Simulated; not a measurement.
Q: Species: the thorium ion Th4+. Configuration: [Rn]. All-electron calculation, non-relativistic Kohn-Sham, SCAN, spin-polarised, spherical densities, point nucleus; meta-GGA in the generalised Kohn-Sham scheme; relativity is left out, which matters for an element this heavy. Program: a radial shooting solver on a logarithmic mesh with Libxc functionals. Some entries of the table are withheld. Estimate them.

orbital  occ.  eigenvalue (hartree)  <r^2> (bohr^2)
1s          2             -3531.328             (1)
2s          2             -611.3636        0.005800
2p          6             -590.8479        0.004264
3s          2             -154.2513         0.03506
3p          6             -144.1981         0.03207
3d         10             -125.4672         0.02437
4s          2             -39.59592          0.1588
4p          6             -34.97370          0.1601
4d         10                   (2)          0.1606
4f         14             -14.71269          0.1549
5s          2              -9.67472          0.6868
5p          6              -7.91757          0.7546
5d         10              -4.87835          0.9592
6s          2              -2.52249             (3)
6p          6              -1.99956           3.857

A: 
(1) 1s <r^2> (bohr^2): 0.0003773
(2) 4d eigenvalue (hartree): -26.42070
(3) 6s <r^2> (bohr^2): 3.213

The run behind this took 0.35 s of wall time on one thread of Arm Neoverse N1. The host was shared, so the time is rough.
